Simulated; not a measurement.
```yaml
crystal:
  periodic: [false, false, false]
  atoms:
    - {symbol: Br, position_ang: [-1.187953, 0.235127, -3.940301]}
    - {symbol: Br, position_ang: [-3.809428, -0.106306, -1.498485]}
    - {symbol: Br, position_ang: [-1.307029, 2.454491, -1.218299]}
    - {symbol: Br, position_ang: [-1.390092, -2.445049, -1.307899]}
    - {symbol: C, position_ang: [-0.755034, -0.935870, 1.459101]}
    - {symbol: C, position_ang: [-0.879131, -0.458798, 2.734701]}
    - {symbol: C, position_ang: [-2.088706, 0.377611, 2.869442]}
    - {symbol: C, position_ang: [-2.364772, 0.906652, 1.338454]}
    - {symbol: C, position_ang: [1.387230, 0.867344, -0.609411]}
    - {symbol: C, position_ang: [2.914173, 0.278279, -0.622231]}
    - {symbol: C, position_ang: [3.082885, -0.205956, -2.117070]}
    - {symbol: C, position_ang: [1.560261, -0.896301, -2.036380]}
    - {symbol: O, position_ang: [-1.555746, -0.038430, 0.631591]}
    - {symbol: O, position_ang: [0.580923, 0.131853, -1.376704]}
    - {symbol: V, position_ang: [-1.425543, 0.053667, -1.610265]}
    - {symbol: H, position_ang: [0.332901, -1.094952, 1.023677]}
    - {symbol: H, position_ang: [-1.225614, -1.836631, 1.407408]}
    - {symbol: H, position_ang: [-0.757861, -1.284005, 3.656128]}
    - {symbol: H, position_ang: [-0.057853, 0.389376, 3.013175]}
    - {symbol: H, position_ang: [-3.050335, -0.477098, 2.869950]}
    - {symbol: H, position_ang: [-2.338118, 1.040962, 3.638589]}
    - {symbol: H, position_ang: [-3.321221, 0.743518, 0.912547]}
    - {symbol: H, position_ang: [-1.942322, 1.865315, 1.472165]}
    - {symbol: H, position_ang: [0.810753, 0.992413, 0.312654]}
    - {symbol: H, position_ang: [1.403496, 2.000895, -1.225436]}
    - {symbol: H, position_ang: [3.629165, 1.152986, -0.595886]}
    - {symbol: H, position_ang: [3.109881, -0.209304, 0.212209]}
    - {symbol: H, position_ang: [3.066936, 0.461815, -2.673827]}
    - {symbol: H, position_ang: [3.837769, -1.114659, -2.149932]}
    - {symbol: H, position_ang: [1.164778, -0.841923, -3.090666]}
    - {symbol: H, position_ang: [1.465915, -1.904390, -1.787584]}
basis:
  gaussian: {orbitals: def2-mTZVP, fitting: {mean_field: def2-universal-jkfit}}
magnetization: {spin_polarized: true, initial_magnetization: 1}
hamiltonian: {xc: {name: B3LYP}, dispersion: d3bj}
output: {forces: true}
```

```sh
$ dft run in.yaml --threads 4 --pin off --events-out ev --progress --plain --max-ram 46080MiB --backend cuda --devices 0, --max-vram 37GiB
```

Shortened log:

```
Functional definition: B3LYP
2370 factors; integrals over basis functions are off by at most 8.7e-1 eV
mean field evaluation 1: about -318509.8974 eV, gradient 6.6e1 eV
mean field evaluation 2: about -318209.4256 eV, gradient 3.1e2 eV
mean field evaluation 4: about -318417.2403 eV, gradient 2.1e2 eV
mean field evaluation 8: about -318529.7784 eV, gradient 2.0e-1 eV
mean field evaluation 16: about -318529.7811 eV, gradient 2.8e-5 eV
mean field evaluation 32: about -318529.5852 eV, gradient 3.0e0 eV
mean field -318529.78107118 eV, -11705.7535471257 hartree, gradient 4.1e-7 eV, S^2 0.782889; 6 other end points of the search recorded, 0 dependent functions left out
reference -318529.78152135 eV, -11705.7535636690 hartree; 122, 121 occupied and 303, 304 virtual orbitals, 2370 factors
Total energy: -318532.21387790 eV, -11705.8429511236 hartree
Atom 0 at    -1.187953     0.235127    -3.940301 Å, force    -0.094668    -0.085673    -0.302144 eV/Å
Atom 1 at    -3.809428    -0.106306    -1.498485 Å, force    -0.342838     0.117009    -0.356065 eV/Å
Atom 2 at    -1.307029     2.454491    -1.218299 Å, force    -0.163224     0.256920    -0.183396 eV/Å
Atom 3 at    -1.390092    -2.445049    -1.307899 Å, force     0.376510     0.218755    -0.281744 eV/Å
Atom 4 at    -0.755034    -0.935870     1.459101 Å, force     2.356749    -0.198729    -4.598136 eV/Å
Atom 5 at    -0.879131    -0.458798     2.734701 Å, force     3.552620     3.465370     9.052327 eV/Å
Atom 6 at    -2.088706     0.377611     2.869442 Å, force    -6.386023    -4.666696    -3.613044 eV/Å
Atom 7 at    -2.364772     0.906652     1.338454 Å, force     2.057502    -1.876289     3.875283 eV/Å
Atom 8 at     1.387230     0.867344    -0.609411 Å, force     2.700387     5.471104     0.348614 eV/Å
Atom 9 at     2.914173     0.278279    -0.622231 Å, force    -0.834628     6.250621    -4.284428 eV/Å
Atom 10 at     3.082885    -0.205956    -2.117070 Å, force    -2.872555   -15.182926    13.202628 eV/Å
Atom 11 at     1.560261    -0.896301    -2.036380 Å, force     0.105853     3.051394    -5.690147 eV/Å
Atom 12 at    -1.555746    -0.038430     0.631591 Å, force     1.373055     0.494793    -1.801875 eV/Å
Atom 13 at     0.580923     0.131853    -1.376704 Å, force     1.422755    -5.270445    -2.336452 eV/Å
Atom 14 at    -1.425543     0.053667    -1.610265 Å, force    -0.886364    -0.263319     0.578708 eV/Å
Atom 15 at     0.332901    -1.094952     1.023677 Å, force    -2.215760     0.614762     0.832674 eV/Å
Atom 16 at    -1.225614    -1.836631     1.407408 Å, force    -1.152084    -2.770803    -0.645659 eV/Å
Atom 17 at    -0.757861    -1.284005     3.656128 Å, force    -0.322089     1.995305    -2.577022 eV/Å
Atom 18 at    -0.057853     0.389376     3.013175 Å, force    -0.855219    -2.087411    -0.687557 eV/Å
Atom 19 at    -3.050335    -0.477098     2.869950 Å, force     2.204968     2.085658     0.680904 eV/Å
Atom 20 at    -2.338118     1.040962     3.638589 Å, force     0.456680     0.986876     1.124091 eV/Å
Atom 21 at    -3.321221     0.743518     0.912547 Å, force    -0.981895     0.754719     0.208255 eV/Å
Atom 22 at    -1.942322     1.865315     1.472165 Å, force     0.152159     1.338287    -1.532889 eV/Å
Atom 23 at     0.810753     0.992413     0.312654 Å, force     1.128860     0.445760     0.386410 eV/Å
Atom 24 at     1.403496     2.000895    -1.225436 Å, force     0.216954    -2.708082     2.158759 eV/Å
Atom 25 at     3.629165     1.152986    -0.595886 Å, force    -0.940976    -0.380002     0.597891 eV/Å
Atom 26 at     3.109881    -0.209304     0.212209 Å, force     0.903354    -3.442248     3.167895 eV/Å
Atom 27 at     3.066936     0.461815    -2.673827 Å, force     0.387211    10.677675    -9.398925 eV/Å
Atom 28 at     3.837769    -1.114659    -2.149932 Å, force    -1.361892     2.281323    -0.550531 eV/Å
Atom 29 at     1.164778    -0.841923    -3.090666 Å, force     0.257028    -0.380530     1.014864 eV/Å
Atom 30 at     1.465915    -1.904390    -1.787584 Å, force    -0.242432    -1.193179     1.610714 eV/Å
Dipole moment:     1.513545    -0.025605     1.101276 e Å
```

Run time 21 s (4 threads of AMD EPYC 7R13 on a shared host and a share (37 GiB) of an NVIDIA H100 80GB HBM3), peak host memory 1.6 GiB.

B3LYP takes the VWN-RPA correlation.
